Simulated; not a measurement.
**One elementary step**

Start structure (CH7ClOSi, closed shell), relaxed at PBE0-D4/def2-TZVP:

```
11
angstrom
Si -0.3198 -0.1670 -0.9689
C 0.1002 -1.3891 0.3626
H -1.4851 0.6864 -0.6384
H 0.8347 0.6563 -1.3985
Cl -0.8877 -1.2340 -2.6591
H 1.1186 2.2989 0.8633
O 0.4199 1.7405 1.2128
H 0.4003 -0.8592 1.2681
H 0.9175 -2.0369 0.0388
H -0.7643 -2.0182 0.5853
H -0.3342 2.3225 1.3340
```

The step: CH₅ClSi ([CH3][SiH2][Cl]) + H₂O → SiH₃ClO ([OH][SiH2][Cl]) + CH₄; bonds formed: Si1–O7, C2–H6; bonds broken: Si1–C2, H6–O7. Basis: def2-TZVPP and def2-QZVPP; cores frozen in the correlated methods. Extrapolation: Hartree–Fock as exp(−7.88 √X), correlation as X^−2.97. Energies below are by CCSD(T) at an estimated basis limit (MP2 extrapolated from triple and quadruple zeta, plus CCSD(T) − MP2 in triple zeta).

**Question.** What are the electronic barrier and the energy of the step, from the start structure to the end structure? (An estimate is asked for; the value comes from the calculation.)

**Answer.** Computed: Barrier 48.64 kcal/mol; step energy -21.54 kcal/mol (downhill); reverse barrier, their difference, 70.18 kcal/mol. Barrier and step energy count from the start structure, the reverse barrier from the end structure.

The saddle point: One imaginary mode of 1115i cm⁻¹.
| pair | start (Å) | saddle (Å) | end (Å) |
| --- | --- | --- | --- |
| Si1–O7 | 2.99 | 1.86 | 1.63 |
| C2–H6 | 3.86 | 1.30 | 1.09 |
| Si1–C2 | 1.86 | 2.15 | 3.89 |
| H6–O7 | 0.96 | 1.32 | 2.84 |

Zero-point energy (harmonic, PBE0-D4): ZPE is 49.40 kcal/mol at the start and 47.92 kcal/mol at the saddle, so the barrier goes from 48.64 to 47.16 kcal/mol.

T1 diagnostic: at most 0.011.

Labels in which every atom is bracketed show which atoms are joined, not bond orders.

For scale, one of the runs: CCSD(T)/def2-TZVPP, 244 basis functions, launched by `dft run in.yaml --threads 4 --pin off --events-out ev --progress --plain --max-ram 9574MiB`. Time: 2.1 min of wall clock on 4 CPU threads of an Intel Xeon; the host was shared. Peak host memory: 4.7 GiB.
